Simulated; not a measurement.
A set of 12 reactions (hydrogenolysis), with CCSD(T)/CBS values in kJ/mol:

```
                                             reaction      ΔE
            `C#C[SiH2]C=O` + H₂ → `C#C[SiH3]` + `C=O`   -38.5
    `OC[SiH](O)[SiH3]` + H₂ → `O[SiH2][SiH3]` + CH₃OH   -30.9
  `C[O][In]([SH])[SH]` + H₂ → `[SH][InH][SH]` + CH₃OH     5.9
     `[CH3][Ga]([F])[SH]` + H₂ → `[F][GaH][SH]` + CH₄   -22.8
                      `O=CCOCO` + H₂ → `CC=O` + `OCO`  -104.8
 `O=C=[N][Ga]([F])[F]` + H₂ → `[F][GaH][F]` + `N=C=O`    39.4
                          `COBCS` + H₂ → `CBOC` + H₂S   -73.2
        `[F][SnH2][CH2]Cl` + H₂ → `[F][SnH3]` + `CCl`   -33.9
`F[SiH2]C#[C][GeH3]` + H₂ → `C#[C][GeH3]` + `F[SiH3]`    23.6
      `C#C[SiH2][AlH2]` + H₂ → `[AlH2][SiH3]` + `C#C`    15.6
                `[SiH3]CCSS` + H₂ → `CSS` + `C[SiH3]`   -63.0
                      `C=CC(F)F` + H₂ → `C=C` + `FCF`   -36.1
```

Gas-phase electronic energies from the program, PBE0-D4/def2-TZVP geometries. CCSD(T)/CBS is the MP2 limit (def2-TZVPP, def2-QZVPP) plus CCSD(T) − MP2 in def2-TZVPP, frozen cores. This one scheme is used for every species. DFT in def2-TZVPP. B3LYP here is the variant with VWN-RPA as its local correlation; programs differ in this. def2 core potentials past Kr. For Ga, Ge, In, Sn outer-core shells are correlated without core-valence functions, which leaves a few kJ/mol of doubt a bond. Scalar relativity is left out up to krypton. One conformer a species, not always the lowest.

Question: Give the mean, mean absolute and largest difference (level minus CCSD(T)/CBS, kJ/mol) for: PBE-D4, r2SCAN-D4, ωB97X-V, ωB97M-V, PBE, r2SCAN, PBE0, B3LYP, CCSD(T)/def2-TZVPP, HF/def2-QZVPP, MP2/def2-QZVPP, SCS-MP2/def2-QZVPP, HF/CBS(def2), CCSD/CBS(def2). (Estimate.)

Answer: Computed: 
```csv
level,mean,mean absolute,largest
PBE-D4,1.6,5.7,-13.4
r2SCAN-D4,0.9,4.7,-6.2
ωB97X-V,-3.8,4.9,-10.3
ωB97M-V,-3.2,4.4,-11.9
PBE,-4.7,5.7,-18.1
r2SCAN,-0.9,4.6,-7.7
PBE0,-8.8,8.8,-20.8
B3LYP,-12.2,12.2,-23.9
CCSD(T)/def2-TZVPP,-2.0,3.1,-6.1
HF/def2-QZVPP,-24.6,24.8,-37.7
MP2/def2-QZVPP,4.7,4.8,8.8
SCS-MP2/def2-QZVPP,-0.6,2.5,6.0
HF/CBS(def2),-24.6,24.8,-37.8
CCSD/CBS(def2),-5.3,5.3,-7.2
```

The largest T1 diagnostic in the set is 0.018, for `N=C=O` (customary mark 0.02).

CCSD(T)/CBS is a level of theory with its own doubt, and the functionals carry their triple-zeta basis error, so these figures describe this set and don't rank the functionals.

Wall times of runs on species here (2 to 13 atoms): PBE0-D4/def2-TZVPP single point (36 runs), 0.05 to 8.5 s each on 2 to 4 threads; r2SCAN-D4/def2-TZVPP single point (36 runs), 0.2 to 11 s each on 2 to 4 threads; wB97X-V/def2-TZVPP single point (36 runs), 0.15 to 18 s each on 2 to 4 threads; CCSD(T)/def2-TZVPP single point (36 runs), 0.1 s to 6.3 min each on 2 to 4 threads, plus one NVIDIA H100 GPU for 3 of the runs; PBE0-D4/def2-TZVP relaxation (36 runs), 0.15 s to 3.5 min each on 2 to 4 threads; PBE0-D4/def2-TZVP vibrational analysis (31 runs), 0.15 s to 9 min each on 2 to 4 threads. They ran on various AMD EPYC, Arm Neoverse and Intel Xeon processors (where recorded). Some hosts and some GPUs were shared, so the times are rough. The program was a development build.
